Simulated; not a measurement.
Results of a calculation; reference values are marked as such.
Valence configurations of the einsteinium ion Es+ (all share [Rn]). Level of theory: Dirac Kohn-Sham, LDA (Slater exchange, Perdew-Wang correlation), spin-unpolarised, spherical densities, finite nucleus; open shells fill j = l - 1/2 first; Fermi nuclear charge, rms radius 5.85 fm (estimated from 0.836 A^(1/3) + 0.57 fm) (a radial shooting solver on a logarithmic mesh with Libxc functionals). Energies are relative to 5f11 7s1; eigenvalues in eV.

| valence | E (eV) | e(5f5/2) | e(5f7/2) | e(6d3/2) | e(7p1/2) | e(7s1/2) |
|---|---|---|---|---|---|---|
| 5f11 7s1 | 0.000 | -12.224 | -10.440 | - | - | -9.755 |
| 5f11 7p1 | 3.610 | -13.365 | -11.578 | - | -6.800 | - |
| 5f10 7s1 7p1 | 6.743 | -18.948 | -17.056 | - | -7.693 | -11.802 |
| 5f12 | 1.000 | -7.416 | -5.736 | - | - | - |
| 5f10.5 6d0.5 7s1 | 2.031 | -14.253 | -12.420 | -7.684 | - | -10.158 |
| 5f10.5 6d1 7s0.5 | 3.297 | -13.598 | -11.767 | -7.271 | - | -9.860 |
| 5f10 6d1 7s1 | 4.746 | -16.320 | -14.437 | -8.299 | - | -10.517 |
| 5f9 6d1 7s2 | 10.871 | -22.215 | -20.228 | -10.518 | - | -11.801 |
| 5f11 6d1 | 2.805 | -11.064 | -9.285 | -6.301 | - | - |
| 5f11 6d0.5 7s0.5 | 1.381 | -11.619 | -9.838 | -6.656 | - | -9.464 |

NIST lists [Rn] 5f11 7s1 as the ground configuration; this level of theory agrees among the configurations tried. The energies are those of spherical spin-averaged densities, not of single terms.

Run times: 10 timed runs behind this took 0.26 to 0.38 s of wall time each (median 0.3 s), on one thread (processor not recorded).
